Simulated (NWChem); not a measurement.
System: C$_{2}$H$_{5}$AlClN; SMILES of its parts CC#N.[AlH2][Cl]

```xyz
10

Al     1.0618     1.0668    -0.1353
H      1.7374     1.0649    -1.5774
H      1.9492     1.0437     1.1867
Cl    -0.7901     2.1475     0.0143
C     -0.6225    -3.2465    -0.0870
C     -0.0907    -1.9028    -0.0922
N      0.3303    -0.8314    -0.0988
H     -1.7207    -3.2073    -0.0466
H     -0.2471    -3.7919     0.7906
H     -0.3124    -3.7719    -1.0017
```
Atoms are numbered in this order, from 1.

Program: NWChem. All runs use the structure optimised with PBE0/def2-SVP. GIAO values for the isolated, static molecule; σ is the absolute isotropic shielding, δ = σ(reference) − σ with the isolated reference molecule computed at the same levels (13C: tetramethylsilane, 1H: tetramethylsilane, 15N: ammonia).

Question: What does the run give for KT2/pcSseg-1? Quantities: σ Al1 (ppm); δ H2 (ppm); δ H3 (ppm); σ Cl4 (ppm); δ C5 (ppm); δ N7 (ppm); δ H8 (rotor mean) (ppm).

Answer: 
```
Quantity                 Value
-----------------------  -----
σ Al1 (ppm)              439.0
δ H2 (ppm)                4.31
δ H3 (ppm)                4.29
σ Cl4 (ppm)              982.1
δ C5 (ppm)                 1.9
δ N7 (ppm)               226.5
δ H8 (rotor mean) (ppm)   2.30
```
